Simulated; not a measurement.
Bi+, configuration [Hg] 6p2. All-electron calculation, scalar-relativistic Kohn-Sham, r2SCAN, spin-polarised, spherical densities, finite nucleus; open shells are filled with parallel spins first (spin-orbit coupling, left out, can overturn this in heavy ions); meta-GGA in the generalised Kohn-Sham scheme; Fermi nuclear charge, rms radius 5.5211 fm. Program: a radial shooting solver on a logarithmic mesh with Libxc functionals.

Local quantities along the radius. ELF = 1/(1 + alpha^2) is the electron localisation function; alpha = (tau - tau_W)/tau_unif compares the Pauli kinetic energy density with that of the uniform gas (summed over spins). tau is taken from the large components.

r (bohr),ELF,alpha
0.001749,0.999,0.02798
0.002036,0.999,0.03054
0.002371,0.999,0.03380
0.00276,0.999,0.03802
0.003239,0.998,0.04388
0.00377,0.997,0.05135
0.004389,0.996,0.06152
0.00511,0.994,0.07564
0.005949,0.991,0.09576
0.006925,0.985,0.1252
0.008062,0.972,0.1694
0.009386,0.947,0.2373
0.01093,0.895,0.3431
0.01272,0.796,0.5065
0.01481,0.643,0.7456
0.01724,0.476,1.048
0.02007,0.363,1.323
0.02336,0.334,1.411
0.0272,0.390,1.251
0.03166,0.513,0.9745
0.03686,0.645,0.7416
0.04291,0.727,0.6129
0.04996,0.738,0.5952
0.05816,0.669,0.7030
0.06771,0.519,0.9618
0.07945,0.373,1.297
0.0925,0.361,1.331
0.1077,0.486,1.029
0.1254,0.644,0.7427
0.1459,0.714,0.6333
0.1699,0.652,0.7313
0.1978,0.444,1.120
0.2303,0.289,1.570
0.2681,0.371,1.302
0.3121,0.593,0.8286
0.3633,0.711,0.6375
0.4229,0.694,0.6636
0.4923,0.556,0.8934
0.5732,0.366,1.316
0.6673,0.319,1.460
0.7768,0.470,1.062
0.9043,0.634,0.7601
1.053,0.662,0.7150
1.226,0.585,0.8417
1.427,0.466,1.071
1.661,0.383,1.269
1.949,0.391,1.248
2.269,0.481,1.040
2.642,0.582,0.8483
3.075,0.621,0.7804
3.58,0.567,0.8739
4.168,0.409,1.203
4.852,0.198,2.014
5.649,0.059,3.986
6.576,0.011,9.341
7.656,0.001,26.77
8.912,0.000,96.90

On this mesh the ELF has minima near r = 0.023, 0.092, 0.23, 0.67, 1.7 bohr, which separate the shells, and maxima near 0.050 (0.74), 0.15 (0.71), 0.36 (0.71), 1.1 (0.66), 3.1 (0.62).

Time and hardware: the run behind this took 0.29 s of wall time on one thread (processor not recorded).
